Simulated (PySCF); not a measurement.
**A survey of $^{19}$F NMR shifts**

Theoretical values (PySCF): coordinates at the GFN2-xTB level, GIAO PBE0/pcSseg-1 shieldings. In vacuum, one conformer, non-relativistic Hamiltonian, fast rotation and ring inversion assumed for equivalent nuclei.

Shieldings were converted by a linear fit to measured shifts: $^{19}$F (scatter 6.0 ppm rms, 7.0 ppm with the 5 outliers that the fit left out vs CFCl3, solution or neat liquid, with a term for F on sp3 carbon). Occasional misses reach two or three times the rms, and more in compound classes unlike the fitted ones.

Task: Give the $^{19}$F shifts of `CC[C@@H]1C[C@@H]2C=C[C@@]1(F)C2`, `C=C[C@@H]1C=C(CCC)[C@@H]1F`.

Result: 
| compound | environment | δ (ppm) |
| --- | --- | --- |
| CC[C@@H]1C[C@@H]2C=C[C@@]1(F)C2 | fluorine on an sp3 carbon | -193.4 |
| C=C[C@@H]1C=C(CCC)[C@@H]1F | fluorine on an sp3 carbon | -189.7 |

Task: Match the shifts -182.2, -197.9, -206.8 ppm to `CC(C)C1=CC=C[C@]1(C)F`, `C=C[C@](F)(C#CC)C(C)C`, `C=CC[C@@H]1C[C@H]1/C=C/CF`.

Result: -182.2: C=C[C@](F)(C#CC)C(C)C (fluorine on an sp3 carbon); -197.9: CC(C)C1=CC=C[C@]1(C)F (fluorine on an sp3 carbon); -206.8: C=CC[C@@H]1C[C@H]1/C=C/CF (fluorine on an sp3 carbon).

Time and hardware: 5 timed runs behind this (PBE0/pcSseg-1 NMR shielding; inputs of 23 atoms) took 51 s to 1.7 min of wall time each (median 70 s), on one thread of various Arm Neoverse processors. The hosts were shared, so the times are rough.
